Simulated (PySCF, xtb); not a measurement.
B(OEt)3 cation (C6H15BO3), SMILES CCOB(OCC)OCC (connectivity only; charge and spin as stated), charge +1, multiplicity 2. Other conformers were not sampled.

Harmonic wavenumbers (cm⁻¹) from GFN2-xTB (xtb) at its own minimum, in rising order: 29, 31, 37, 87, 88, 93, 139, 140, 180, 201, 203, 251, 322, 353, 353, 522, 522, 550, 727, 757, 758, 768, 918, 918, 998, 1020, 1026, 1027, 1055, 1056, 1085, 1085, 1086, 1121, 1122, 1147, 1171, 1178, 1179, 1280, 1287, 1288, 1374, 1374, 1378, 1383, 1383, 1387, 1401, 1402, 1403, 1437, 1437, 1441, 2798, 2801, 2802, 2860, 2863, 2867, 3003, 3005, 3005, 3016, 3018, 3020, 3067, 3067, 3067.

**Question.** What does PBE0-D3(BJ)/def2-SVP (PySCF 2.14.0) give at its own minimum? (The exact figures need the calculation; the answer reports its results.)

**Answer.** 31, 39, 40, 61, 89, 108, 122, 155, 208, 233, 258, 289, 343, 377, 430, 473, 490, 623, 670, 684, 743, 789, 812, 912, 916, 987, 1000, 1063, 1082, 1086, 1103, 1112, 1122, 1155, 1177, 1189, 1224, 1302, 1314, 1324, 1336, 1355, 1373, 1398, 1411, 1413, 1431, 1433, 1445, 1454, 1458, 1471, 1484, 1574, 2831, 2900, 2923, 3042, 3059, 3064, 3068, 3094, 3152, 3160, 3165, 3175, 3181, 3187, 3188. Paired by order, the mean absolute difference is 61 cm⁻¹ and the zero-point energies are 129.0 and 133.5 kcal/mol.
